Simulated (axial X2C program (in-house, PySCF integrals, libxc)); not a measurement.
Potential curves of LvO, two-component

Computed with an in-house relativistic program for diatomic molecules. Two-component (2c) means X2C with spin–orbit coupling and atomic mean-field two-electron Coulomb and Gaunt terms. Basis: Lv dyall-cv3z [14s16p11d8f1g], O dyall-av3z [7s6p3d2f] (cores contracted in-house); Gaussian nuclei, density fitting, unrestricted open shells. Masses: Lv 293 u (mass number), O 15.995 u.

State: Ω = 0 (closed shell). Energies in eV from the fragments at the same level (Lv + O). Fits are polynomials in 1 − R0/R over 0.85 to 1.23 times the lowest point R0.

| R (Å) | PBE0 | HF |
| --- | --- | --- |
| 1.8331 | -1.4497 | 2.2971 |
| 1.9174 | -2.1411 | 1.6759 |
| 1.9806 | -2.4342 | 1.4376 |
| 2.0438 | -2.5831 | 1.3437 |
| 2.1070 | -2.6215 | 1.3572 |
| 2.1807 | -2.5622 | 1.4650 |
| 2.2545 | -2.4216 | 1.6271 |
| 2.3493 | -2.1613 | 1.8571 |
| 2.4652 | -1.7722 | 2.1126 |
| 2.6338 | -1.1538 |  |

The state is one determinant whose occupation by symmetry is held fixed; it was picked as the lowest of a PBE0 search that is not exhaustive. Closed shells are restricted here (equal orbitals for both partners); the stretched side of such a curve lies too high. Dissociation energies refer to the lowest single-determinant-based atoms at the same level and basis. In 2c an atomic determinant is not the ground J level, so De misses part of the atomic spin–orbit lowering. This holds for PBE0. Without a current term, density functionals place determinants with orbital angular momentum somewhat too high. The 2c closed shell (π1/2)² is the Ω = 0⁺ component of the spin-free π² triplet, mixed with the ¹Σ⁺ state; no single spin-free determinant represents it. The stretched end of a curve changes character and is left out.

Q: What are Re, ωe and De at the PBE0 level?

A: At PBE0, 2c: Re = 2.101 Å, ωe ≈ 619 cm⁻¹, De = 2.62 eV to Lv + O; Be follows as 0.252 cm⁻¹.

Q: What are Re, ωe and De at the HF level?

A: At HF, 2c: Re = 2.065 Å, ωe ≈ 656 cm⁻¹, De = -1.34 eV to Lv + O; Be follows as 0.261 cm⁻¹.

Cost: of two timed runs behind this (inputs of 2 atoms), the shorter took 8.5 s of wall time and the longer 11 s, on one thread of Intel Xeon at 2.3 GHz. The hosts were shared with other jobs.
